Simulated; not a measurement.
The numbers below are computed, except where a source is named.
Ce+, 57 electrons, occupied as [Xe] 4f1 5d2. Level of theory: Dirac Kohn-Sham, BLYP, spin-unpolarised, spherical densities, finite nucleus; open shells are shared between the two j in proportion to 2j + 1; Fermi nuclear charge, rms radius 4.8771 fm (a radial shooting solver on a logarithmic mesh with Libxc functionals).

Normalised radial functions P(r) = r R(r) (large component), r in bohr:

r,4f7/2,5d5/2
0.0008681,0.0000,0.0000
0.001167,0.0000,0.0000
0.001569,0.0000,0.0000
0.00211,0.0000,0.0000
0.002859,0.0000,0.0000
0.003844,0.0000,0.0000
0.005168,0.0000,0.0001
0.006949,0.0000,0.0002
0.009342,0.0000,0.0006
0.01256,0.0000,0.0013
0.01689,0.0001,0.0029
0.02289,0.0003,0.0064
0.03077,0.0009,0.0133
0.04137,0.0024,0.0265
0.05562,0.0066,0.0494
0.07478,0.0170,0.0846
0.1005,0.0410,0.1293
0.1352,0.0916,0.1681
0.1832,0.1899,0.1686
0.2463,0.3453,0.0940
0.3311,0.5538,-0.0578
0.4452,0.7711,-0.2194
0.5986,0.9200,-0.2697
0.8048,0.9325,-0.1275
1.082,0.8109,0.1597
1.466,0.6068,0.4565
1.971,0.3968,0.6124
2.651,0.2251,0.5989
3.564,0.1100,0.4639
4.791,0.0441,0.2815
6.442,0.0132,0.1248
8.661,0.0026,0.0365

4f7/2: eigenvalue -8.988 eV, 0 radial nodes, <r> = 1.12 bohr, 90 % of the charge inside 1.95 bohr. 5d5/2: eigenvalue -7.069 eV, 2 radial nodes at r = 0.299, 0.928 bohr, <r> = 2.90 bohr, 90 % of the charge inside 4.56 bohr.

Time and hardware: the run behind this took 0.16 s on one thread (processor not recorded).
